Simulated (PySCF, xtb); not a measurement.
B(Cl)(OH)2(NH3) (BClH₅NO₂), SMILES N.OB(O)Cl (of its parts, which are bonded in the computed structure), neutral, multiplicity 1.

xtb with GFN2-xTB at its own geometry gives an orbital gap of 7.89 eV and a dipole moment of 7.23 D.

Coordinates come from a PBE0-D3(BJ)/def2-SVP optimisation. Other conformers were not sampled.

Task: What does PBE/def2-TZVP (PySCF) give? (The exact figures need the calculation; the answer reports its results.)

Result: gap 5.47 eV (levels -6.20 and -0.73 eV), dipole 4.13 D.
